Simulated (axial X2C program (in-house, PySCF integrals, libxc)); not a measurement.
The numbers below are computed, except where a source is named.
# FlBr: input and output

Program: an in-house relativistic program for diatomic molecules.

Input:
```json
{"zs": [114, 35], "q": 0, "bas": ["dyall-v2z", "dyall-v2z"], "levels": ["PBE0", "HF", "r2SCAN0", "BHandHLYP"], "cc": false, "r0": 1.413, "npts": 10, "nst": 2, "ntry": 6}
```
```bash
python so2c_b.py task.json out
```

Keys: zs atomic numbers; q charge; bas basis sets; levels methods; cc coupled cluster on or off; r0 starting distance in Å; npts points on the curve; nst determinants followed; ntry starts of the search. HF also brings MP2.

Output of the r2SCAN0 step, scalar-relativistic, at R = 2.743 Å for the state M_S = 1/2, Λ = 1. It starts from PBE0 orbitals of this distance.

```
spin-free X2C-1e  r2SCAN0
basis functions 214  fitting functions 1163  grid points 5804
iter        total energy     max residual
   1     -51968.423274746     1.07e+00
   2     -51968.431691379     9.95e-03
   3     -51968.431549992     3.87e-03
   4     -51968.431855310     4.69e-04
   5     -51968.431859895     2.97e-04
   6     -51968.431862328     3.40e-05
   7     -51968.431862401     1.68e-05
   8     -51968.431862419     7.08e-06
   9     -51968.431862425     2.38e-06
  10     -51968.431862426     8.95e-07
converged
one-electron -71382.87959564  Coulomb 19480.06684232  exact exchange -205.09638737  xc functional -630.27010474  nuclear repulsion 769.74738300
```
Energies are in hartree; totals compare only within one Hamiltonian and basis.

Cost: the run behind this (2 atoms in its input) took 21 s on one thread of Arm Neoverse N1. The host was shared with other jobs, which can slow a run.
